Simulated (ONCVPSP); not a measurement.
Pseudopotential generation for Rh (Z = 45): ONCV, PBEsol, scalar-relativistic.

```
Element                 : Rh (Z = 45)
Generator               : ONCVPSP 4.0.1
Type                    : optimised norm-conserving Vanderbilt (ONCV)
Functional              : PBEsol
Relativity              : scalar-relativistic
Frozen core             : [Kr]
Valence charge          : 9
Reference configuration : 4d8 5s1
Partial waves           : 5s: rc 2.05 bohr, ncon 4, nbas 7, qcut 3.2 1/bohr, local; p scattering state at 0.07 Ha: rc 2.65 bohr, ncon 5, nbas 8, qcut 2.9 1/bohr, 1 projector; 4d: rc 2.05 bohr, ncon 4, nbas 9, qcut 8.2 1/bohr, 1 projector; f scattering state at 0.33 Ha: rc 2.40 bohr, ncon 3, nbas 6, qcut 5 1/bohr, 2 projectors, debl 2.8 Ha
Local potential         : the s channel
Core correction         : Teter function, fcfact 4.75, rcfact 1.45
```

**Question.** Is a potential produced?

**Answer.** No. ONCVPSP 4.0.1 stopped with "optimize: ERROR ps0norm > uunorm, code will stop": the continuity conditions at rc already need more norm inside rc than the all-electron wave has, so norm conservation cannot be met. It happened in the s channel.

Cost: the ONCVPSP run behind this lasted 0.38 s of wall time on one thread (processor not recorded).
